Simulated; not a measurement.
The numbers below are computed, except where a source is named.
All-electron atom: the cobalt ion Co4+ in [Ne] 3s2 3p4 3d5 4d2 (not the ground configuration).

Level of theory: non-relativistic Kohn-Sham, PBE, spin-polarised, spherical densities, point nucleus; open shells are filled with parallel spins first (a radial shooting solver on a logarithmic mesh with Libxc functionals).

Energy parts (eV):
total: -37301.318
kinetic: 37278.698
electron-nucleus: -86941.921
Hartree: 13896.222
exchange-correlation: -1534.318

Orbitals (lengths in bohr, moments of r in powers of bohr; r(max) is where P^2 peaks):
| orbital | occ. | eigenvalue (eV) | <r> | r(max) |
|---|---|---|---|---|
| 1s up | 1 | -7616.004 | 0.05691 | 0.03750 |
| 1s down | 1 | -7614.908 | 0.05690 | 0.03749 |
| 2s up | 1 | -979.8820 | 0.2588 | 0.2160 |
| 2s down | 1 | -975.0090 | 0.2580 | 0.2157 |
| 2p up | 3 | -863.8335 | 0.2262 | 0.1731 |
| 2p down | 3 | -859.5692 | 0.2254 | 0.1729 |
| 3s up | 1 | -189.7206 | 0.7476 | 0.6636 |
| 3s down | 1 | -177.4808 | 0.7560 | 0.6665 |
| 3p up | 3 | -154.0161 | 0.7632 | 0.6623 |
| 3p down | 1 | -141.9918 | 0.7754 | 0.6665 |
| 3d up | 5 | -94.3449 | 0.7891 | 0.6095 |
| 3d down | 0 | -82.8456 | 0.8161 | 0.6176 |
| 4s up | 0 | -55.7735 | 1.870 | 1.718 |
| 4p up | 0 | -46.2287 | 2.038 | 1.875 |
| 4d up | 2 | -31.8775 | 2.446 | 2.249 |
| 4f up | 0 | -20.5267 | 3.011 | 2.626 |
| 5d up | 0 | -16.1809 | 4.742 | 4.766 |

The highest occupied level is 4d up at -31.877 eV. The configuration is held as typed, so some empty levels lie below it. The spin density at the nucleus is -1.541 e/bohr^3 (1s -1.140, 2s -3.121, 3s 2.719), a Fermi contact field of -80.8 T. Summed over all electrons, <r^2> = 21.93 bohr^2, which gives a Langevin (diamagnetic) susceptibility term of -17.4 x 10^-6 cm^3/mol. The density falls to 0.001 e/bohr^3 at r = 3.93 bohr.

Timing: the calculation behind this took 0.15 s on one thread (processor not recorded).
